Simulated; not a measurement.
`Cc1cncc(C)c1` → `[CH2]` (triplet) + `Cc1cccnc1`  (formal loss of a carbene)

Isolated molecules relaxed with PBE0-D4/def2-TZVP; ΔE leaves out vibrations. CCSD(T)/CBS adds triple-zeta CCSD(T) − MP2 to the extrapolated MP2 energy (def2 sets, frozen cores). This one scheme is used for every species. Functionals use def2-TZVPP. Triplets are unrestricted, without spin–orbit coupling.

`Cc1cncc(C)c1`:

Z-matrix (Å, degrees):
```
C
C 1 1.496
H 1 1.091 2 111.1
H 1 1.093 2 111.3 3 -120.2
H 1 1.093 2 111.2 3 120.2
C 2 1.388 1 121.9 3 180.0
C 2 1.392 1 121.3 3 -0.0
C 6 1.388 2 120.5 1 -180.0
H 6 1.087 2 119.7 1 0.0
N 7 1.326 2 124.1 1 -180.0
H 7 1.088 2 119.6 1 -0.0
C 8 1.496 6 121.9 2 179.9
C 8 1.392 6 116.8 2 -0.0
H 12 1.093 8 111.3 6 59.1
H 12 1.091 8 111.1 6 179.4
H 12 1.093 8 111.2 6 -60.4
H 13 1.088 8 119.6 6 -180.0
```

`[CH2]` (triplet):

Cartesian coordinates in Å:
```
C 0.128 -0.223 0.101
H -0.911 -0.176 0.388
H 0.784 0.398 -0.489
```

`Cc1cccnc1`:

Z-matrix (Å, degrees):
```
C
C 1 1.496
H 1 1.091 2 111.1
H 1 1.093 2 111.2 3 -120.2
H 1 1.093 2 111.2 3 120.2
C 2 1.390 1 122.0 3 180.0
C 2 1.391 1 121.3 3 0.0
C 6 1.383 2 119.5 1 180.0
H 6 1.086 2 120.1 1 0.0
N 7 1.328 2 124.6 1 -180.0
H 7 1.088 2 119.4 1 -0.0
C 8 1.387 6 118.5 2 0.0
H 8 1.084 6 121.1 2 -180.0
H 12 1.087 8 120.5 6 -180.0
```

```csv
species,BHLYP-D4 energy (Eh)
`Cc1cncc(C)c1`,-326.85201
`[CH2]` (triplet),-39.14639
`Cc1cccnc1`,-287.54321
```

Work out ΔE.

ΔE = (-39.14639) + (-287.54321) − (-326.85201) = 0.16241 Eh = +101.9 kcal/mol. CCSD(T)/CBS gives +106.5 kcal/mol.

Largest T1 diagnostic among the species: 0.011.

At CCSD(T), def2-SVP lies −3.2 kcal/mol from the extrapolated value and def2-TZVPP −2.5 kcal/mol. The D4 term adds +2.8 kcal/mol with B3LYP and +1.6 kcal/mol with PBE0; it sums over pairs of atoms, weighted by their polarisabilities, and B3LYP, whose exchange is more repulsive, gets the larger term. From BLYP to BHLYP (50 % exact exchange), in def2-TZVPP and without D4, ΔE moves by −1.3 kcal/mol.

B3LYP here is the variant with VWN-RPA as its local correlation; programs differ in this.

Wall times of runs on species here (3 to 17 atoms): BHLYP-D4/def2-TZVPP single point (3 runs), 0.41 to 17 s each on 2 threads, plus one NVIDIA H100 GPU for 2 of the runs; CCSD(T)/def2-SVP single point (3 runs), 0.46 to 15 s each on 2 threads, plus one NVIDIA H100 GPU for 2 of the runs; CCSD(T)/def2-TZVPP single point (3 runs), 1 to 23 s each on 2 threads, plus one NVIDIA H100 GPU for 2 of the runs; PBE0-D4/def2-TZVP vibrational analysis (2 runs), 1.9 s to 2.9 min each on 2 threads, plus one NVIDIA H100 GPU for one of the runs. The processor was AMD EPYC 7R13. The hosts and some GPUs were shared with other jobs. The program was a development build.
